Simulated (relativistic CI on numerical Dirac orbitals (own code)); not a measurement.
**Slater and spin-orbit integrals, Th⁸⁶⁺**

These numbers are calculated, not measured: Dirac-Coulomb-Breit CI, orbitals from a KLI potential per configuration, model QED (radiative potential, 1s self-energy scaled to tabulated hydrogen-like ionisation energies), unscaled Slater integrals (own radial code, finite nucleus).

Slater integrals F^k, G^k are unscaled and averaged over j, outside the closed core 1s2; ζ comes from projecting the Hamiltonian with its Breit term on Σ l·s of the shell.

- 2s 2p: G^1(2s,2p) = 1.9685e+06, ζ(2p) = 1.9991e+07 cm⁻¹; <r>(2s) = 0.05631, <r^2>(2s) = 0.003812, <r>(2p) = 0.05145, <r^2>(2p) = 0.003259 (bohr units).
- 2p2: F^2(2p,2p) = 1.7921e+06, ζ(2p) = 1.9967e+07 cm⁻¹; <r>(2p) = 0.05148, <r^2>(2p) = 0.003263 (bohr units).
- 2p 3s: ζ(2p) = 2.0153e+07, G^1(2p,3s) = 205250 cm⁻¹; <r>(2p) = 0.05135, <r^2>(2p) = 0.003247, <r>(3s) = 0.1337, <r^2>(3s) = 0.02057 (bohr units).

Averages of the first 10 configurations, taken without configuration mixing, which lowers the lowest level and can move excited configurations by several eV; other configurations of the list can lie among them:

```
Configuration  Parity  States  Average energy above the lowest level (eV)
          2s2    even       1                                        12.1
        2s 2p     odd      12                                      2761.5
          2p2    even      15                                      5593.2
        2p 3s     odd      12                                     20363.2
        2p 3p    even      36                                     21187.7
        2s 3s    even       4                                     17573.1
        2s 3p     odd      12                                     18406.8
        2s 3d    even      20                                     18982.9
        2s 4s    even       4                                     23511.9
        2s 4p     odd      12                                     23856.9
```

The run behind this took 0.35 s of wall time on one thread (processor not recorded).
